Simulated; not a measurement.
Values are calculated unless marked as measured or tabulated.
Cm+, configuration [Rn] 5f6 6d1 7s2 (not the ground configuration). Code: a radial shooting solver on a logarithmic mesh with Libxc functionals. Model: scalar-relativistic Kohn-Sham, r2SCAN, spin-unpolarised, spherical densities, finite nucleus; meta-GGA in the generalised Kohn-Sham scheme; Fermi nuclear charge, rms radius 5.8153 fm.

Normalised radial functions P(r) = r R(r), r in bohr:

r               5f
0.0007171   0.0000
0.0009876   0.0000
0.001349    0.0000
0.001858    0.0000
0.002538    0.0000
0.003468    0.0000
0.004775    0.0000
0.006524    0.0000
0.008984    0.0001
0.01227     0.0004
0.01677     0.0011
0.02309     0.0033
0.03155     0.0093
0.04344     0.0251
0.05935     0.0612
0.08108     0.1345
0.1117      0.2618
0.1525      0.4165
0.2101      0.5158
0.287       0.4128
0.3921      0.0331
0.54       -0.5185
0.7377     -0.9199
1.016      -0.9773
1.388      -0.7539
1.896      -0.4485
2.611      -0.2016
3.567      -0.0699
4.912      -0.0165
6.711      -0.0025
9.168      -0.0002

5f: eigenvalue -18.685 eV, 1 radial node at r = 0.400 bohr, <r> = 1.17 bohr, 90 % of the charge inside 1.85 bohr.

Timing: the run behind this took 0.18 s (wall time) on one thread (processor not recorded).
